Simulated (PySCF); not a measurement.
Level of theory: PySCF 2.14.0 with PBE-D3(BJ)/def2-TZVP // BP86-D3(BJ)/def2-SVP. Gas-phase values, no solvent. One relaxed conformer stands for a flexible species; it need not be the lowest. 

Reference species: [Ti(OCH3)4] (neutral, multiplicity 1).

| Property | Result |
|---|---|
| charge on the central atom (Mulliken) | 1.33 e |
| HOMO–LUMO gap | 4.41 eV |

Changed species: [Mo(=O)2(OCH3)2] (M = Mo, dioxo; the reference has M = Ti).

Task: Predict the effect on the charge on the central atom (Mulliken) and HOMO–LUMO gap.

Result: the charge on the central atom (Mulliken) increases by 0.27 e, to 1.60 e; the HOMO–LUMO gap falls by 0.24 eV, to 4.17 eV.
